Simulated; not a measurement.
The numbers below are computed, except where a source is named.
Isoelectronic series with 24 electrons, each ion in its NIST ground configuration. Code: a radial shooting solver on a logarithmic mesh with Libxc functionals. Model: scalar-relativistic Kohn-Sham, r2SCAN, spin-polarised, spherical densities, finite nucleus; open shells are filled with parallel spins first (spin-orbit coupling, left out, can overturn this in heavy ions); meta-GGA in the generalised Kohn-Sham scheme; Fermi nuclear charge, rms radius of each element as measured or else 0.836 A^(1/3) + 0.57 fm. Total energies (hartree) and orbital eigenvalues (Ry) (* marks an orbital that is empty in some or all of the ions):

| ion | configuration | E (hartree) | 4s up* | 3d down | 3d up | 3p down |
|---|---|---|---|---|---|---|
| Cf74+ | [Ar] 3d6 | -26936.9842 | -444.5021 | -697.2490 | -701.0119 | -769.8098 |
| Fm76+ | [Ar] 3d6 | -28277.1562 | -470.4318 | -733.8279 | -737.6838 | -810.9031 |
| No78+ | [Ar] 3d6 | -29665.8528 | -497.4165 | -771.3776 | -775.3268 | -853.2366 |
| Rf80+ | [Ar] 3d6 | -31104.5453 | -525.4948 | -809.9031 | -813.9456 | -896.8298 |
| Sg82+ | [Ar] 3d6 | -32596.6814 | -554.7359 | -849.4077 | -853.5438 | -941.7012 |
| Hs84+ | [Ar] 3d6 | -34144.7864 | -585.1976 | -889.8961 | -894.1260 | -987.8714 |
| Ds86+ | [Ar] 3d6 | -35749.6580 | -616.9120 | -931.3744 | -935.6983 | -1035.363 |

Time and hardware: 7 timed runs behind this needed 0.11 to 0.12 s of wall time each (median 0.12 s), on one thread (processor not recorded).
